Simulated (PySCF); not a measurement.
Match the calculated data to a structure.

All candidates are C5H5FO2.

| technique | computed result |
| --- | --- |
| Rotational structure | rotational constants A, B, C: 2.880, 1.896, 1.160 GHz [GFN2-xTB] |
| 13C NMR | chemical shifts (computed TMS as zero) by class: 184.0 (1 C), 168.7 (1 C), 136.4 (1 C), 59.3 (1 C), 45.7 (1 C) ppm [GIAO PBE0/pcSseg-1] |
| 1H NMR | chemical shifts (computed TMS as zero) by class: 4.10 (3 H), 3.05 (2 H) ppm [GIAO PBE0/pcSseg-1] |
| UV, strongest line | among the 6 lowest singlet transitions: S2 at 5.14 eV (241 nm, f = 0.108) [TDDFT PBE0/def2-SVPD] |
| NMR, other nuclei | isotropic shieldings of nuclei other than C and H, by class: -230 (1 O), 242 (1 O), 264 (1 F) ppm [GIAO PBE0/pcSseg-1] |
| Polarisability | 65.8 au [PBE0/def2-SVPD] |
| Triplet | lowest triplet excitation (Tamm–Dancoff): 3.38 eV [TDA PBE0/def2-SVPD] |

Electronic properties: PySCF, gas phase, density fitting. Levels stand in brackets. One conformer (not necessarily the lowest) at the GFN2-xTB geometry, without solvent, vibrations or thermal averaging. NMR values are class means; diastereotopic atoms form classes of their own.

**Question.** Which candidate is it?
A. `O=C(O)/C=C1\C[C@@H]1F`
B. `O=C1OCC=C1CF`
C. `COC1=C(F)CC1=O`
D. `COc1coc(F)c1`
E. `O=CO[C@@H]1C=C[C@@H]1F`

**Answer.** C. It is `COC1=C(F)CC1=O`. Numbering: `[CH3:1][O:2][C:3]1=[C:4]([F:5])[CH2:6][C:7]1=[O:8]`. Its formula, C5H5FO2, gives 3 degrees of unsaturation: 1 ring and 2 π bonds in the structure found. 5 carbons fall into 5 classes; from least to most shielded: ketone carbonyl carbon [C7] (184.0 ppm), vinylic C–F carbon [C4] (168.7 ppm), vinylic carbon bearing oxygen [C3] (136.4 ppm), methoxy carbon [C1] (59.3 ppm), sp3 carbon next to a carbonyl [C6] (45.7 ppm). Hydrogen classes from least to most shielded: 3 H on a methoxy carbon, C1 (4.10 ppm), 2 H on an sp3 carbon next to a carbonyl, C6 (3.05 ppm). The other shieldings belong to: -230 ppm, ketone oxygen [O8]; 242 ppm, ether oxygen [O2]; 264 ppm, vinyl fluorine [F5]. The optimised geometry has point group Cs and is an asymmetric top.

The others, at the same levels:
- `COc1coc(F)c1` fails: its computed 13C shifts are 165.6 (1 C), 157.2 (1 C), 119.5 (1 C), 79.5 (1 C), 58.6 (1 C) ppm, 1H shifts are 6.82 (1 H), 5.50 (1 H), 3.91 (3 H) ppm and lowest triplet excitation (Tamm–Dancoff) is 3.81 eV (against 3.38 eV).
- `O=C(O)/C=C1\C[C@@H]1F` fails: its computed 13C shifts are 169.6 (1 C), 152.9 (1 C), 123.6 (1 C), 70.0 (1 C), 18.5 (1 C) ppm, 1H shifts are 6.87 (1 H), 6.08 (1 H), 5.17 (1 H), 2.01 (1 H), 1.80 (1 H) ppm and rotational constant A is 5.631 GHz (against 2.880 GHz).
- `O=C1OCC=C1CF` fails: its computed 13C shifts are 174.3 (1 C), 150.7 (1 C), 142.2 (1 C), 84.3 (1 C), 73.9 (1 C) ppm, 1H shifts are 7.39 (1 H), 5.66 (2 H), 5.03 (2 H) ppm and lowest triplet excitation (Tamm–Dancoff) is 4.05 eV (against 3.38 eV).
- `O=CO[C@@H]1C=C[C@@H]1F` fails: its computed 13C shifts are 164.8 (1 C), 152.9 (1 C), 151.5 (1 C), 93.8 (1 C), 76.7 (1 C) ppm, 1H shifts are 8.15 (1 H), 6.77 (1 H), 6.73 (1 H), 6.05 (1 H), 5.71 (1 H) ppm and lowest triplet excitation (Tamm–Dancoff) is 4.39 eV (against 3.38 eV).

Each candidate is one conformer, not necessarily the lowest. Dipoles, sizes and rotational constants follow the conformer. The torsions of the flexible species, by atom-mapped SMILES:
- `[CH3:1][O:2][C:3]1=[C:4]([F:5])[CH2:6][C:7]1=[O:8]`: C1–O2–C3–C4 180°
- `[CH3:1][O:2][c:3]1[cH:4][o:5][c:6]([F:7])[cH:8]1`: C1–O2–C3–C4 180°
- `[O:1]=[C:2]([OH:3])/[CH:4]=[C:5]1\[CH2:6][C@@H:7]1[F:8]`: O1–C2–C4–C5 -179°, H–O3–C2–O1 0°
- `[O:1]=[C:2]1[O:3][CH2:4][CH:5]=[C:6]1[CH2:7][F:8]`: C5–C6–C7–F8 0°
- `[O:1]=[CH:2][O:3][C@@H:4]1[CH:5]=[CH:6][C@@H:7]1[F:8]`: O1–C2–O3–C4 3°, C2–O3–C4–C5 -171°

Time and hardware: 10 timed runs behind this (inputs of 13 atoms) took 14 to 75 s of wall time each (median 28 s), on one thread of various Arm Neoverse and Intel Xeon processors (where recorded). Among them: PBE0/pcSseg-1 NMR shielding (5 runs), 14 to 32 s each; TDDFT PBE0/def2-SVPD (4 runs), 24 to 34 s each. This isn't a like-for-like benchmark. Some hosts were shared with other jobs.
